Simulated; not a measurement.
Zr2+, 38 electrons, occupied as [Kr] 4d2. All-electron calculation, Dirac Kohn-Sham, Wu-Cohen GGA, spin-unpolarised, spherical densities, point nucleus; open shells are shared between the two j in proportion to 2j + 1. Program: a radial shooting solver on a logarithmic mesh with Libxc functionals.

X-ray form factor f0, the Fourier transform of the density (f0(0) = 38):

sin(theta)/lambda (1/angstrom)  f0 (electrons)
0.05                                    37.455
0.1                                     35.969
0.15                                    33.884
0.2                                     31.559
0.25                                    29.256
0.3                                     27.125
0.4                                     23.575
0.5                                     20.865
0.6                                     18.678
0.8                                     14.992
1                                       11.892
1.25                                     9.030
1.5                                      7.261
2                                        5.566

Timing: the calculation behind this took 0.18 s on one thread (processor not recorded).
